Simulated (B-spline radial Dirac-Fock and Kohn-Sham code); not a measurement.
# Electron momentum distribution of Ra⁶⁷⁺: Compton profiles

System: radium as Ra⁶⁷⁺, configuration [Ar] 3d3.

Input of the calculation (task.json; shells as n, l, electrons):

```json
{"items": [{
  "Z": 88,
  "q": 67,
  "cfg": [[1, 0, 2], [2, 0, 2], [2, 1, 6], [3, 0, 2], [3, 1, 6], [3, 2, 3]],
  "A": 226,
  "rrms": 5.7211,
  "do": ["scatter"],
  "s": [0.0, 0.05, 0.1, 0.15, 0.2, 0.25, 0.3, 0.35, 0.4, 0.45, 0.5, 0.6, 0.7, 0.8, 0.9, 1.0, 1.1, 1.2, 1.4, 1.6, 1.8, 2.0, 2.5, 3.0, 3.5, 4.0, 5.0, 6.0],
  "pz": [0, 0.1, 0.13, 0.18, 0.24, 0.32, 0.43, 0.58, 0.77, 1.0, 1.4, 1.9, 2.5, 3.3, 4.5, 6.0, 8.0, 11.0, 14.0, 19.0, 26.0],
  "hv_scatter": [1000, 2000, 8047.8, 10000, 50000, 100000, 200000, 500000]
}]}
```

Command: `python xray_run.py task.json out`

Level of theory: the impulse approximation on Dirac-Fock densities; an atomic code on a B-spline grid. pz is in atomic units of momentum; subshell profiles are per electron, for a selection of subshells; open shells are spread over both j values by their weights.

```
  pz  J total  J 1s1/2  J 3s1/2  J 3p3/2  J 3d5/2
   0   0.5659  0.00796   0.0577   0.0369   0.0244
0.77   0.5647  0.00795   0.0571   0.0369   0.0244
   1   0.5638  0.00795   0.0567   0.0369   0.0244
 1.4   0.5618  0.00795   0.0558   0.0369   0.0244
 1.9   0.5583  0.00795   0.0543   0.0368   0.0244
 2.5   0.5528  0.00794   0.0520   0.0368   0.0244
 3.3   0.5430  0.00793   0.0482   0.0365   0.0244
 4.5   0.5235  0.00791   0.0413   0.0358   0.0243
   6   0.4915  0.00787   0.0320   0.0339   0.0243
   8   0.4389  0.00780   0.0207   0.0296   0.0239
  11   0.3515  0.00767  0.00973   0.0205   0.0222
  14   0.2718  0.00750  0.00568   0.0117   0.0191
  19   0.1788  0.00714  0.00502  0.00375   0.0124
  26   0.1098  0.00652  0.00353  0.00187  0.00518
```

J(0) = 0.5659. The 3p3/2 subshell gives the largest part, 26 %.

Mean momentum ⟨p⟩ by subshell (a.u.): 1s1/2 102, 2s1/2 36.8, 2p1/2 47.8, 2p3/2 39.6, 3s1/2 19.6, 3p1/2 23.1, 3p3/2 20.8, 3d3/2 24.7, 3d5/2 24.0.
